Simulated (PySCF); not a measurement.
**Simulated characterisation data**

Computed data (PySCF): spin–spin couplings from B3LYP/pcJ-1, GFN2-xTB geometry, GIAO PBE0/pcSseg-1 shieldings. Equivalent nuclei averaged, a single conformation, no solvent, non-relativistic.

Referencing at the same level of theory: TMS for ¹H and ¹³C. Multiplet labels drop J under 1 Hz and among equivalent protons, and merge close values. Unscaled 3J(H,H) run several per cent high. Where no couplings were computed, multiplicities follow the n + 1 count of equivalent neighbours, and m marks all less simple cases (inequivalent or close neighbours, rings, F or P nearby). Shifts are as computed. Against solution values, carbons near 30 ppm lie about +3 ppm off and those near 130 ppm about +5 ppm. Of 1211 compounds with measured shifts, 218 miss one by over three times the rms of a fit or turn the order of signals round; such compounds aren't used in these exercises. OH and NH positions are gas-phase values without hydrogen bonding to other molecules.

Compound 1 (C6H11NOSi). ¹H NMR (600 MHz, computed): δ 6.19 (m, 1H), 5.78 (m, 1H), 5.00 (q, 2H), 4.39 (d, 2H), 3.01 (d, 2H), 0.24 (t, 3H). ¹³C{¹H} NMR (computed): δ 144.5 (CH), 129.3 (CH), 121.4 (C), 69.6 (CH2), 22.9 (CH2), -2.7 (CH3). Structure: SMILES C[SiH2]OC/C=C/CC#N.

Compound 2 (C5H12O3Si). ¹H NMR (600 MHz, computed): δ 4.56 (s, 1H), 4.34 (m, 2H), 4.22 (m, 2H), 3.94 (q, 2H), 2.24 (m, 1H), 1.27 (t, 3H), 1.23 (m, 1H). ¹³C{¹H} NMR (computed): δ 66.9 (CH2), 59.5 (CH2), 36.1 (CH2), 19.9 (CH3). Structure: `CCO[SiH]1OCCCO1`.

Compound 3 (C2H5N). ¹H NMR (600 MHz, computed): δ 1.52 (s, 4H), -0.49 (br s, 1H). ¹³C{¹H} NMR (computed): δ 17.9. Structure: SMILES C1CN1.

Wall-clock times: B3LYP/pcJ-1 indirect spin-spin coupling (8 atoms), 6.9 s; PBE0/pcSseg-1 NMR shielding (3 runs, 8 to 21 atoms), 2.9 to 45 s each. They ran on one thread of AMD EPYC 9B45 or Intel Xeon 6975P-C (where recorded). The times give a sense of scale, and aren't a controlled comparison. Some hosts were shared, so the times are rough.
